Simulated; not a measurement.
Ds, 110 electrons, occupied as [Rn] 5f14 6d8.75 7s1 7p0.25 (fractional occupations, a model configuration). Method: scalar-relativistic Kohn-Sham, LDA (Slater exchange, Perdew-Wang correlation), spin-polarised, spherical densities, finite nucleus; open shells are filled with parallel spins first (spin-orbit coupling, left out, can overturn this in heavy ions); Fermi nuclear charge, rms radius 6.05 fm (estimated from 0.836 A^(1/3) + 0.57 fm); computed with a radial shooting solver on a logarithmic mesh with Libxc functionals.

Local quantities along the radius. ELF = 1/(1 + alpha^2) is the electron localisation function; alpha = (tau - tau_W)/tau_unif compares the Pauli kinetic energy density with that of the uniform gas (summed over spins). tau is taken from the large components.

| r (bohr) | ELF | alpha |
|---|---|---|
| 0.000542 | 1.000 | 0.01184 |
| 0.0007585 | 1.000 | 0.01474 |
| 0.001061 | 1.000 | 0.01912 |
| 0.001485 | 0.999 | 0.02614 |
| 0.002078 | 0.999 | 0.03830 |
| 0.002908 | 0.996 | 0.06145 |
| 0.00407 | 0.988 | 0.1108 |
| 0.005695 | 0.950 | 0.2296 |
| 0.007905 | 0.785 | 0.5226 |
| 0.01106 | 0.442 | 1.123 |
| 0.01548 | 0.347 | 1.372 |
| 0.02166 | 0.589 | 0.8357 |
| 0.03031 | 0.754 | 0.5711 |
| 0.04242 | 0.580 | 0.8505 |
| 0.05936 | 0.351 | 1.360 |
| 0.08306 | 0.632 | 0.7630 |
| 0.1162 | 0.600 | 0.8161 |
| 0.1626 | 0.351 | 1.360 |
| 0.2276 | 0.692 | 0.6673 |
| 0.3185 | 0.453 | 1.098 |
| 0.4457 | 0.449 | 1.108 |
| 0.6236 | 0.623 | 0.7781 |
| 0.8727 | 0.444 | 1.120 |
| 1.221 | 0.529 | 0.9439 |
| 1.695 | 0.489 | 1.023 |
| 2.372 | 0.386 | 1.260 |
| 3.319 | 0.237 | 1.794 |
| 4.645 | 0.060 | 3.955 |
| 6.5 | 0.013 | 8.804 |
| 9.096 | 0.006 | 12.72 |
| 12.73 | 0.001 | 38.69 |

On this mesh the ELF has minima near r = 0.013, 0.059, 0.16, 0.38, 0.87 bohr, which separate the shells, and maxima near 0.030 (0.75), 0.098 (0.70), 0.23 (0.69), 0.53 (0.64), 1.4 (0.53).

Self-consistent cycle (total energy in hartree, residual of the potential): 1: -44652.69841, 2e+01; 2: -44657.24955, 1e+01; 3: -44654.41193, 2e+00; 4: -44653.23199, 2e-01; 5: -44653.20898, 1e-02; 6: -44653.20952, 3e-03; 7: -44653.21063, 2e-03; 8: -44653.21071, 8e-04; 9: -44653.21072, 2e-04; 10: -44653.21072, 2e-05; 11: -44653.21072, 8e-06; 12: -44653.21072, 2e-07; 13: -44653.21072, 8e-08; 14: -44653.21072, 4e-09.

Time and hardware: the calculation behind this needed 0.49 s (wall time) on one thread of Arm Neoverse N1. The host was shared with other jobs, which can slow a run.
